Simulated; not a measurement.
All-electron atom: the actinium ion Ac+ in [Xe] 4f14 5d10 6s1.5 6p6 7s2 7p0.5 (fractional occupations, a model configuration).

Calculated with a radial shooting solver on a logarithmic mesh with Libxc functionals: Dirac Kohn-Sham, HCTH/407, spin-unpolarised, spherical densities, finite nucleus; open shells fill j = l - 1/2 first; Fermi nuclear charge, rms radius 5.6697 fm.

Energy parts (Ry):
part                        energy
total                  -51572.1973
kinetic                 62019.5726
electron-nucleus      -131998.0500
Hartree                 19334.2238
exchange-correlation     -927.9436

Orbitals (lengths in bohr, moments of r in powers of bohr; <r^-3> diverges for s and p1/2; r(90%) holds 90 % of the orbital's charge):
orbital  occ.  eigenvalue (Ry)  r(90%)      <r^2>  <r^-3>
1s1/2       2        -7845.535  0.0265  0.0002876       -
2s1/2       2        -1448.701  0.0938   0.004258       -
2p1/2       2        -1396.991  0.0815   0.002950       -
2p3/2       4        -1158.207  0.0945   0.004119   31340
3s1/2       2        -362.0725   0.228    0.02752       -
3p1/2       2        -338.2757   0.220    0.02478       -
3p3/2       4        -283.7223   0.244    0.03095    7664
3d3/2       4        -245.0741   0.219    0.02331    1361
3d5/2       6        -233.7965   0.226    0.02497    1067
4s1/2       2        -90.65756   0.484     0.1287       -
4p1/2       2        -79.98766   0.488     0.1288       -
4p3/2       4        -65.98597   0.538     0.1573    1984
4d3/2       4        -48.71331   0.550     0.1583   327.7
4d5/2       6        -46.11125   0.565     0.1675   250.3
4f5/2       6        -23.43393   0.585     0.1656   60.19
4f7/2       8        -22.77672   0.593     0.1704   56.56
5s1/2       2        -20.11390    1.01     0.5699       -
5p1/2       2        -16.07839    1.06     0.6254       -
5p3/2       4        -12.92143    1.18     0.7656   445.3
5d3/2       4         -7.00202    1.37      1.004   59.03
5d5/2       6         -6.54144    1.42      1.067   44.49
6s1/2     1.5         -3.71911    2.24      2.788       -
6p1/2       2         -2.57033    2.53      3.496       -
6p3/2       4         -2.04041    2.84      4.401   73.09
7s1/2       2         -0.74566    5.46      16.29       -
6d3/2       0         -0.73455    4.29      9.438   5.627
6d5/2       0         -0.69139    4.47      10.21   4.144
7p1/2     0.5         -0.50642    6.68      23.87       -
7p3/2       0         -0.43834    7.35      29.41   9.507

The highest occupied level is 7p1/2 at -6.890 eV. The configuration is held as typed, so some empty levels lie below it. The electron density at the nucleus is 4.841e+06 e/bohr^3.

The run behind this needed 0.23 s on one thread (processor not recorded).
